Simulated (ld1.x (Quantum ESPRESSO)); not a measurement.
# Cutoff test, Tm (Z = 69), TM

thulium (Tm), norm-conserving Troullier–Martins (Kleinman–Bylander form), made with ld1.x (Quantum ESPRESSO) 7.5 (PBE, scalar-relativistic). Core [Kr] 4d10 4f13, reference 5s2 5p6 5d0 6s2 6p0. Waves: 5s (bound): rc 1.30 bohr; 5p (bound): rc 2.10 bohr; 5d (bound, empty): rc 3.75 bohr. Local part: all-electron potential smoothed inside 2.85 bohr (lloc = -1). Core correction: none.

Occupied shells without a wave of their own: 6s. They enter only through the test configuration that unscreens the potential.

The pseudo-atom Hamiltonian at the reference potential is diagonalised in spherical Bessel functions j_l(qr) that vanish at 20 bohr, with q² up to the cutoff. All-electron valence levels (Ry): 5s -3.9230, 6s -0.2847, 5p -1.9771, 6p -0.0823, 5d -0.0580.

Problem. How do the lowest levels (Ry) of each channel move with the cutoff, and are there ghosts?

Solution.

```csv
cutoff (Ry),s #1,s #2,s #3,p #1,p #2,p #3,d #1,f #1,Σ f·Δε (mRy)
8,-3.4650,-0.2875,0.0002,-1.7855,-0.0709,0.0533,-0.0403,0.0971,2076.7
18,-3.6925,-0.2908,-0.0005,-1.9754,-0.0809,0.0495,-0.0579,0.0971,475.6
40,-3.8869,-0.2926,-0.0006,-1.9771,-0.0810,0.0495,-0.0579,0.0971,73.0
60,-3.9061,-0.2928,-0.0006,-1.9771,-0.0810,0.0495,-0.0579,0.0971,34.2
110,-3.9215,-0.2929,-0.0007,-1.9771,-0.0810,0.0495,-0.0579,0.0971,3.0
180,-3.9229,-0.2929,-0.0007,-1.9771,-0.0810,0.0495,-0.0579,0.0971,0.1
400,-3.9230,-0.2929,-0.0007,-1.9771,-0.0810,0.0495,-0.0579,0.0971,0.0
```

Result: no extra level below or beside the all-electron valence levels (s, p, d, f tested); 10 mRy is reached at 80 Ry and 1 mRy at 140 Ry.

Its largest configuration-test error is -515 meV.

The calculation behind this took 3 s of wall time on one thread (processor not recorded).
